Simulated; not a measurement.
C$_{2}$H$_{6}$Cl$_{2}$Ti, SMILES `[CH3][Ti]([CH3])([Cl])[Cl]`, relaxed with RKS PBE-D4/def2-SVP from a rough embedded geometry. The force threshold is 0.03 eV/Å; the program also tests the step.

The species carries charge 0 and has multiplicity 1.

Start:

```xyz
11

C    -0.831   -1.466   -0.541
Ti    0.354    0.273   -0.629
C     0.429    1.086    1.324
Cl    2.538   -0.190   -1.317
Cl   -0.564    1.824   -2.104
H    -1.901   -1.220   -0.365
H    -0.813   -1.956   -1.587
H    -0.444   -2.154    0.162
H     1.075    2.002    1.350
H    -0.610    1.456    1.646
H     0.767    0.345    2.060
```

Task: By how much does the energy fall, and how many steps does the optimiser take? (Estimate.)

Result: Computed: 48.26 kJ/mol, in 4 steps.

Task: Which bonds change most? (An estimate is asked.)

Result: The calculation gave: Ti2–Cl4 from 2.336 to 2.194 Å; Ti2–Cl5 from 2.329 to 2.194 Å; Ti2–C3 from 2.117 to 2.045 Å; C1–Ti2 from 2.106 to 2.045 Å.

Task: Give the relaxed structure. (Estimate.)

Result: the program gave:
```xyz
11

C    -0.779   -1.375   -0.566
Ti    0.381    0.307   -0.657
C     0.384    1.058    1.245
Cl    2.429   -0.295   -1.162
Cl   -0.609    1.758   -1.972
H    -1.809   -1.084   -0.266
H    -0.804   -1.869   -1.560
H    -0.343   -2.070    0.185
H     1.030    1.960    1.292
H    -0.657    1.329    1.525
H     0.777    0.281    1.935
```
